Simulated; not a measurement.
A nudged elastic band was laid between two geometries of CH₃NOTe (7 atoms, charge 0, multiplicity 1).

These are results of RKS BHLYP-D4/def2-SVP, not measurements.

* movable images: 7
* climbing image: yes
* spring: 5.0 eV/Å²
* optimiser: quadratic models (default)
* start path: through a guess of the saddle point
* force threshold: 0.05 eV/Å
* iteration limit: 60
* end points: relaxed

Initial state:

```xyz
7
Properties=species:S:1:pos:R:3
N 0.543 -1.413 -0.129
C 0.131 -0.243 0.017
O 0.583 0.543 0.988
Te -1.336 0.762 -1.183
H 0.128 -1.911 -0.903
H 1.232 0.029 1.481
H -1.218 2.164 -0.318
```

Final state:

```xyz
7
Properties=species:S:1:pos:R:3
N 0.604 -1.071 0.177
C 0.119 0.179 0.305
O 0.447 0.962 1.136
Te -1.419 0.652 -1.183
H 0.382 -1.655 -0.606
H 1.336 -1.358 0.807
H -1.408 2.222 -0.681
```

Question: Which bonds break or form, and what moves?

Answer: Bonds broken: O3–H6. Bonds formed: N1–H6.

Question: Give the energies along the band, and the barrier.

Answer: The run converged. The highest image is number 4 of 0 to 8, 1.58 eV above the first end and 2.32 eV above the last; the last end lies 0.74 eV below the first. A vibrational analysis at the climbing image gives one clearly imaginary mode, 2121i cm⁻¹: a first-order saddle point. The orbitals stay closed-shell, which can raise the energy where a bond breaks towards radicals; this wasn't checked here.

```csv
image,path coordinate (Å),energy (eV),O3–H6 (Å),N1–H6 (Å)
0,0.00,0.00,0.96,2.27
1,0.24,0.09,0.97,2.06
2,0.48,0.40,0.98,1.81
3,0.73,1.02,1.07,1.56
4,0.97,1.58,1.30,1.33
5,1.28,0.67,1.65,1.10
6,1.59,-0.33,2.03,1.02
7,1.90,-0.68,2.36,1.01
8,2.21,-0.74,2.51,1.01
```

Question: What is the geometry of the highest image?

Answer: 
```xyz
7
Properties=species:S:1:pos:R:3
N 0.570 -1.217 0.057
C 0.073 -0.023 0.072
O 0.664 0.648 0.966
Te -1.467 0.771 -1.140
H 0.329 -1.968 -0.568
H 1.211 -0.532 0.996
H -1.319 2.252 -0.428
```

Question: What are the harmonic wavenumbers there?

Answer: 2121i, 157, 257, 349, 485, 496, 696, 950, 1160, 1171, 1529, 1661, 2218, 2229, 3739 cm⁻¹.

The run took 4.3 min on 2 threads of AMD EPYC 9R45 96-Core Processor (Zen 5), on a shared host, peak memory 0.21 GiB.
